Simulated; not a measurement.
Question: Name a neutral molecule of Al, C, F, N and H with LUMO energy (ωB97M-V/def2-TZVPP) between 0.50 and 0.80 eV and size of the dipole moment (PBE/def2-TZVPP) between 1.85 and 2.15 D (PBE0-D4/def2-TZVP geometry).

Answer: `C[C]1(F)[NH][AlH]1` (0.60 eV, 2.09 D). Other molecules can fit too; these were computed, each in one conformer that needn't be the lowest.

Wall-clock time of a run on this molecule: PBE0-D4/def2-TZVP relaxation, 17 s. It ran on 4 threads of Arm Neoverse V2. Shared host; development build.
